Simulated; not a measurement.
Results of a calculation; reference values are marked as such.
Minus the highest occupied eigenvalue as an estimate of the ionisation energy, Lr100+ to Lr102+. The LB94 potential has the -1/r tail that LDA and GGA lack but no energy functional. Level of theory: Dirac Kohn-Sham, LB94 model potential, spin-unpolarised, spherical densities, finite nucleus; Fermi nuclear charge, rms radius 5.95 fm (estimated from 0.836 A^(1/3) + 0.57 fm) (a radial shooting solver on a logarithmic mesh with Libxc functionals).

[
 {"species": "Lr100+", "configuration": "[He] 2s1", "HOMO": "2s1/2", "-e(HOMO) (eV)": "43824", "<r> (bohr)": "0.0453", "IE, NIST (eV)": "43759", "kind": "theory"},
 {"species": "Lr101+", "configuration": "[He]", "HOMO": "1s1/2", "-e(HOMO) (eV)": "170792", "<r> (bohr)": "0.0114", "IE, NIST (eV)": "170116", "kind": "theory"},
 {"species": "Lr102+", "configuration": "1s1", "HOMO": "1s1/2", "-e(HOMO) (eV)": "172827", "<r> (bohr)": "0.0113", "IE, NIST (eV)": "172928", "kind": "theory"}
]

Reference values: NIST Atomic Spectra Database (exp. = measured, semi-emp. = semi-empirical, theory = theoretical value adopted there). Spin polarisation and multiplet splitting are left out.

Beside tabulated values, note that spin-unpolarised runs miss the spin-polarisation part of the exchange energy of open shells.

Time and hardware: 3 timed runs behind this took 0.02 to 0.04 s of wall time each, on one thread (processor not recorded).
